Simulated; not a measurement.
Reactions of `[SbH2][I]`.

Calculated with an electronic-structure code (gas phase, PBE0-D4/def2-TZVP geometries, no zero-point term in ΔE). CCSD(T)/CBS adds triple-zeta CCSD(T) − MP2 to the extrapolated MP2 energy (def2 sets, frozen cores). This one scheme is used for every species. Functionals use def2-TZVPP. Elements past krypton have def2 core potentials. For I, Sb outer-core shells are correlated without core-valence functions, which leaves a few kJ/mol of doubt a bond. Each species was taken in one conformer, which may not be the lowest.

```json
{"reaction": "`[SbH2][I]` + `CCNCF` → `CC[NH][SbH2]` + `FCI`", "ωB97M-V (kJ/mol)": "140"}
{"reaction": "`[SbH2][I]` + `N[SiH2][SiH2]Cl` → `N[SiH2][SbH2]` + `Cl[SiH2]I`", "ωB97M-V (kJ/mol)": "-29"}
{"reaction": "`[SbH2][I]` + `C=NCO` → `C=NC[O][SbH2]` + HI", "ωB97M-V (kJ/mol)": "88"}
{"reaction": "`[SbH2][I]` + H₂ → stibine + HI", "ωB97M-V (kJ/mol)": "65"}
{"reaction": "`[SbH2][I]` + CH₃SH → `C[S][SbH2]` + HI", "ωB97M-V (kJ/mol)": "48"}
{"reaction": "`[SbH2][I]` + SiH₄ → `[SiH3][SbH2]` + HI", "ωB97M-V (kJ/mol)": "56"}
{"reaction": "`[SbH2][I]` + `[SiH3]CS` → `[SiH3][CH](S)[SbH2]` + HI", "ωB97M-V (kJ/mol)": "112"}
{"reaction": "`[SbH2][I]` + `N[SiH](F)OCF` → `N[SiH](F)[O][SbH2]` + `FCI`", "ωB97M-V (kJ/mol)": "81"}
```

Give the CCSD(T)/CBS values in the same order. (Estimate.)

The calculation gave: 134, -29, 89, 75, 49, 58, 108, 75 kJ/mol.

Largest T1 diagnostic: 0.014, for `C=NC[O][SbH2]`.

Wall times of runs on species here (2 to 13 atoms): PBE0-D4/def2-TZVPP single point (20 runs), 0.05 to 6 s each; wB97M-V/def2-TZVPP single point (20 runs), 0.15 to 20 s each; PBE0-D4/def2-TZVP relaxation (20 runs), 0.15 to 77 s each; PBE0-D4/def2-TZVP vibrational analysis (17 runs), 0.15 s to 3.7 min each. They ran on 2 to 4 threads of various Arm Neoverse and Intel Xeon processors (where recorded). Some hosts were shared, and the program was a development build.
